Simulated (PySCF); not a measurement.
Species: C₆H₆NO (doublet state).
SMILES with atom numbers: `[NH:1][c:2]1[cH:3][cH:4][cH:5][c:6]([OH:7])[cH:8]1` (hydrogens: H9 on N1; H10 on C3; H11 on C4; H12 on C5; H13 on O7; H14 on C8)

Geometry (GFN2-xTB, Å), atoms numbered from 1 in this order:
```xyz
14
C6H6NO angstrom
N     -1.6086   -1.3251    1.4812
C     -0.8878   -0.5584    0.7084
C     -1.3336    0.6730    0.1217
C     -0.4985    1.4077   -0.6785
C      0.7990    0.9790   -0.9394
C      1.2682   -0.2202   -0.3809
O      2.5433   -0.5845   -0.6716
C      0.4488   -0.9741    0.4236
H     -2.5486   -0.9677    1.6411
H     -2.3417    1.0054    0.3256
H     -0.8426    2.3334   -1.1165
H      1.4626    1.5508   -1.5676
H      2.7547   -1.4188   -0.2349
H      0.7841   -1.9008    0.8657
```

The hyperfine couplings belong to this conformer and change with its torsions.

The calculation used UKS B3LYP, pcH-1 on C H N O, non-relativistic, mean-field spin-orbit, GIAO (PySCF 2.14.0). Geometry: GFN2-xTB, one conformer, isolated molecule. The geometry wasn't refined by DFT: couplings that depend on bond lengths, twists or pyramidal angles can differ widely from those at the functional's own minimum. The SCF solution wasn't tested for stability. ⟨S²⟩ is 0.787 where a pure state has 0.75.

(1) What is the g tensor, term by term?

(2) Average each term over the three axes. Which is largest in size?

(3) At 33.811 GHz, how far is the centre of the isotropic spectrum from where a free electron (g = 2.002319) resonates?

(4) In a frozen sample, at which fields do the three g values resonate at 9.5, 34, 94 and 263 GHz (hyperfine left aside), and which band first spreads them over more than twice a line width of 0.5 mT?

Results:

(1) 
```tsv
Δg (ppm)	1	2	3
relativistic mass correction	-176	-176	-176
gauge correction	-15	38	35
orbital Zeeman/spin–orbit	13	856	3035
total	-178	717	2893
```

So g = 2.00214, 2.00304, 2.00521 and g_iso = 2.00346; the tensor is rhombic: the two nearest values differ by 29 % of g3 − g1. Axes: g1 is normal to the molecular plane and g2 points within 3° of the C2–C3 bond.

(2) The orbital-Zeeman/spin–orbit term 1301, the mass correction -176 and the gauge correction 19 ppm, for a total of 1144 ppm. The orbital-Zeeman/spin–orbit term is the largest in size. The mass correction is the same along every axis, so the anisotropy comes from the other two: their spans along these axes are 53 (gauge) and 3022 ppm (orbital Zeeman/spin–orbit).

(3) B = hν/(g μB) with μB/h = 13.99624 MHz/mT gives 1206.46 mT for the free electron and 1205.77 mT at g_iso, 0.69 mT lower.

(4) 
```tsv
band	GHz	B(g3) mT	B(g2) mT	B(g1) mT	spread mT
X	9.5	338.49	338.86	339.01	0.52
Q	34.0	1211.45	1212.77	1213.31	1.86
W	94.0	3349.31	3352.95	3354.45	5.14
J	263.0	9370.95	9381.13	9385.33	14.38
```

The spread grows in proportion to the frequency. Q band is the first where it exceeds 1.0 mT.

The largest Mulliken spin populations are on N1 (+0.58), C5 (+0.36), C3 (+0.32) and C8 (+0.27). Four atoms exceed +0.15. The positive populations add up to 1.53 and the negative ones to -0.53, together 2S = 1.

The HOMO–LUMO gaps are 5.48 eV among the α and 3.32 eV among the β orbitals.

Time and hardware: the PySCF run behind this (14 atoms in its input) took 59 s of wall time on one thread of Arm Neoverse V1, with a peak memory of 0.96 GiB. The host was shared with other jobs.
